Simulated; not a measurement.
Fe3+, 23 electrons, occupied as [Ne] 3s1 3p6 3d5 4p1 (not the ground configuration).

Calculated with a radial shooting solver on a logarithmic mesh with Libxc functionals: scalar-relativistic Kohn-Sham, SCAN, spin-polarised, spherical densities, finite nucleus; open shells are filled with parallel spins first; meta-GGA in the generalised Kohn-Sham scheme; Fermi nuclear charge, rms radius 3.7377 fm.

Energy parts (hartree):
part                       energy
total                 -1266.98989
kinetic                1282.27443
electron-nucleus      -2990.38699
Hartree                 495.84218
exchange-correlation    -54.71950

Orbitals (lengths in bohr, moments of r in powers of bohr):
orbital,occ.,eigenvalue (hartree),<1/r>
1s up,1,-260.0486,25.97
1s down,1,-260.0188,25.97
2s up,1,-32.41463,5.571
2s down,1,-32.24943,5.587
2p up,3,-27.83784,5.451
2p down,3,-27.70061,5.467
3s up,1,-5.48185,1.790
3p up,3,-4.15571,1.663
3p down,3,-3.74941,1.628
3d up,5,-2.06750,1.391
4p up,1,-1.02875,0.5373

The highest occupied level is 4p up at -27.994 eV. Summed over all electrons, <r^2> = 17.97 bohr^2, which gives a Langevin (diamagnetic) susceptibility term of -14.2 x 10^-6 cm^3/mol.

Empty levels of this run are not shown, since the potential may be unsettled where no density lies.

Run time: the run behind this took 0.17 s of wall time on one thread (processor not recorded).
